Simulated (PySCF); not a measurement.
Cards and structures have been mixed up. Pair them.

Structures:
1. `O=NOO`
2. `[GeH3][O]B1OCCO1`
3. `[OH2]->[Zr](<-[OH2])([F])([F])([F])[F]`
4. `[BH3-][NH+](C)C`
5. `CCCN1CCC=N1`

Card P (geometry PBE0-D3(BJ)/def2-SVP):
- Rotational constants A, B, C: 8.192, 7.703, 4.631 GHz
- Static isotropic polarisability (PBE0/def2-SVPD): 54.6 au
- Point group: Cs
- Core binding energies (ΔSCF SCAN, pcX-2 on the ionised atom, pcseg-1 elsewhere, spin-free X2C): B1s 193.6, C1s 292.3 (×2), N1s 407.2 eV
- Dipole moment (PBE0/def2-SVPD): 5.16 D
- Strongest line among the 10 lowest singlet transitions (TDDFT PBE0/def2-SVPD): S8 at 8.25 eV (150 nm, f = 0.066)
- Lowest triplet excitation (Tamm–Dancoff) (TDA PBE0/def2-SVPD): 6.59 eV

Card Q (geometry PBE0-D3(BJ)/def2-SVP):
- Rotational constants A, B, C: 6.009, 0.828, 0.742 GHz
- Static isotropic polarisability (CAM-B3LYP/def2-SVPD): 73.7 au
- Dipole moment (CAM-B3LYP/def2-SVPD): 2.17 D
- Point group: Cs
- Lowest singlet excitation (TDDFT CAM-B3LYP/def2-SVPD): 7.09 eV (175 nm, f = 0.000)

Card R (geometry PBE0-D3(BJ)/def2-SVP):
* Rotational constants A, B, C: 59.219, 5.131, 4.794 GHz
* Static isotropic polarisability (CAM-B3LYP/def2-SVPD): 26.3 au
* HOMO energy (CAM-B3LYP/def2-SVPD): -10.00 eV
* Largest of the computed one-bond spin–spin couplings (means over like bonds) (B3LYP/pcJ-1): 17O–15N -52.2, 17O–15N -49.5, 17O–1H -47.9, 17O–17O -13.5 Hz
* Lowest singlet excitation (TDDFT CAM-B3LYP/def2-SVPD): 3.40 eV (365 nm, f = 0.001)
* Vertical ionisation energy (ΔSCF CAM-B3LYP/def2-SVPD): 11.42 eV

Card S (geometry PBE0-D3(BJ)/def2-SVP):
- Rotational constants A, B, C: 1.701, 1.578, 1.412 GHz
- Static isotropic polarisability (CAM-B3LYP/def2-SVPD): 52.3 au
- Lowest singlet excitation (TDDFT CAM-B3LYP/def2-SVPD): 8.72 eV (142 nm, f = 0.003)
- HOMO energy (CAM-B3LYP/def2-SVPD): -12.21 eV
- Strongest line among the 10 lowest singlet transitions (TDDFT CAM-B3LYP/def2-SVPD): S2 at 8.80 eV (141 nm, f = 0.059)
- Dipole moment (CAM-B3LYP/def2-SVPD): 5.14 D
- Lowest triplet excitation (Tamm–Dancoff) (TDA CAM-B3LYP/def2-SVPD): 8.30 eV

Card T (geometry PBE0-D3(BJ)/def2-SVP):
- Rotational constants A, B, C: 6.182, 1.059, 0.947 GHz
- Static isotropic polarisability (wB97X-D/def2-SVPD): 88.2 au
- Lowest triplet excitation (Tamm–Dancoff) (TDA wB97X-D/def2-SVPD): 3.61 eV
- Point group: C1
- Dipole moment (wB97X-D/def2-SVPD): 2.15 D
- Lowest singlet excitation (TDDFT wB97X-D/def2-SVPD): 5.40 eV (230 nm, f = 0.181)

Each SMILES stands for a single optimised conformer of the isolated species (atoms past krypton carry core potentials, spin–orbit coupling is left out); the electronic structure was computed with PySCF and density fitting.

Problem. Which card belongs to which structure?

Solution. P = 4, Q = 2, R = 1, S = 3, T = 5. What ties each card to its structure:
- 1 (card R), HNO3, monoisotopic mass 63.0 u, 4 heavy atoms: an asymmetric top with C = 4.794 GHz, the highest such constant on the cards; polarisability 26.3 au for 32 electrons.
- 2 (card Q), C2H7BGeO3, monoisotopic mass 164.0 u, 7 heavy atoms: an asymmetric top with C = 0.742 GHz, the lowest such constant on the cards; polarisability 73.7 au for 80 electrons; dipole 2.17 D.
- 3 (card S), F4H4O2Zr, monoisotopic mass 201.9 u, 7 heavy atoms: an asymmetric top with C = 1.412 GHz; polarisability 52.3 au for 96 electrons; dipole 5.14 D.
- 4 (card P), C2H10BN, monoisotopic mass 59.1 u, 4 heavy atoms: core lines of B, C and N; an asymmetric top with C = 4.631 GHz; polarisability 54.6 au for 34 electrons; dipole 5.16 D.
- 5 (card T), C6H12N2, monoisotopic mass 112.1 u, 8 heavy atoms: point group C1; an asymmetric top with C = 0.947 GHz; polarisability 88.2 au for 62 electrons; dipole 2.15 D.

Timing: 12 timed runs behind this (inputs of 5 to 20 atoms) took 4 s to 7.3 min of wall time each (median 58 s), on one thread of various Arm Neoverse processors (where recorded). For example: B3LYP/pcJ-1 indirect spin-spin coupling (5 atoms), 4 s; TDDFT PBE0/def2-SVPD (14 atoms), 28 s; PBE0-D3(BJ)/def2-SVP geometry optimisation (5 runs, 5 to 20 atoms), 4.8 s to 2.3 min each; TDDFT wB97X-D/def2-SVPD (20 atoms), 2.7 min; TDDFT CAM-B3LYP/def2-SVPD (3 runs, 5 to 14 atoms), 10 s to 7.3 min each. This isn't a like-for-like benchmark. Some hosts were shared with other jobs, which can slow a run.
